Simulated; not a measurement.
Consider the ligand exchange at the Si–C bond: `O[SiH](O)/C=C\[SiH2]F` + `OBS` → `F[SiH2]OBS` + `C=C[SiH](O)O`.

Calculated with an electronic-structure code (gas phase, PBE0-D4/def2-TZVP geometries, no zero-point term in ΔE). CCSD(T)/CBS adds triple-zeta CCSD(T) − MP2 to the extrapolated MP2 energy (def2 sets, frozen cores). Functionals use def2-TZVPP. Each species was taken in one conformer, which may not be the lowest.

`O[SiH](O)/C=C\[SiH2]F`:

Cartesian coordinates in Å:
```
O -1.365 0.467 2.510
Si -1.287 0.115 0.912
O -0.477 -1.287 0.587
C -0.286 1.334 -0.050
C 0.704 0.962 -0.871
Si 1.321 -0.755 -1.300
F 2.409 -0.457 -2.454
H -0.543 0.663 2.963
H -2.707 0.005 0.508
H -0.913 -2.132 0.696
H -0.502 2.397 0.056
H 1.254 1.746 -1.396
H 2.079 -1.426 -0.222
H 0.313 -1.631 -1.939
```

`OBS`:

```xyz
6

O    -1.072   -0.302    0.995
B    -0.156    0.304    0.209
S     0.857   -0.642   -0.960
H    -1.142   -1.254    0.886
H    -0.029    1.486    0.305
H     1.541    0.409   -1.435
```

`F[SiH2]OBS`:

Cartesian coordinates in Å:
```
F -1.423 -1.316 0.197
Si -0.649 -0.356 1.213
O 0.459 0.526 0.418
B 1.040 0.824 -0.767
S 0.615 0.080 -2.350
H -1.641 0.558 1.811
H 0.044 -1.209 2.197
H 1.909 1.644 -0.797
H -0.354 -0.749 -1.921
```

`C=C[SiH](O)O`:

Cartesian coordinates in Å:
```
C -1.366 0.182 -1.279
C -1.083 -0.180 -0.030
Si 0.547 0.150 0.780
O 1.462 0.865 -0.384
O 1.221 -1.229 1.372
H -2.327 -0.029 -1.740
H -0.639 0.707 -1.892
H -1.849 -0.703 0.542
H 0.446 1.015 1.980
H 2.320 1.202 -0.123
H 1.268 -1.979 0.775
```

```tsv
level	ΔE (kJ/mol)	difference from CCSD(T)/CBS
PBE-D4	-86.8	17.4
r2SCAN-D4	-99.4	4.8
PBE0-D4	-92.8	11.4
ωB97X-V	-100.9	3.3
ωB97M-V	-99.0	5.2
B2PLYP	-108.6	-4.4
PBE	-89.7	14.5
r2SCAN	-100.2	4.0
SCS-MP2/def2-QZVPP	-109.8	-5.6
MP2/CBS(def2)	-105.1	-0.9
CCSD(T)/CBS	-104.2	0
```

Largest T1 diagnostic among the species: 0.013.

In def2-TZVPP, CCSD(T) changes the Hartree–Fock value by +27.0 kJ/mol (the triples alone add +4.1 kJ/mol) and MP2 changes it by +26.1 kJ/mol. From PBE to PBE0 (25 % exact exchange), in def2-TZVPP and without D4, ΔE moves by −5.6 kJ/mol.

CCSD(T)/CBS has its own doubt, a few kJ/mol and more with outer-core shells, so smaller differences from it don't rank the levels.

Wall-clock times of runs on species here (6 to 14 atoms): PBE-D4/def2-TZVPP single point (4 runs), 0.85 to 2.2 s each on 2 to 4 threads, plus one NVIDIA H100 GPU for one of the runs; B97M-V/def2-TZVPP single point (2 runs), 2.1 to 7.5 s each on 2 to 4 threads; MP2/def2-QZVPP single point (4 runs), 4.2 to 22 s each on 2 to 4 threads, plus one NVIDIA H100 GPU for one of the runs; PBE0-D4/def2-TZVP vibrational analysis (2 runs), 20 s to 2.1 min each on 2 to 4 threads. They ran on various AMD EPYC and Arm Neoverse processors (where recorded). Some hosts and some GPUs were shared with other jobs. The program was a development build.
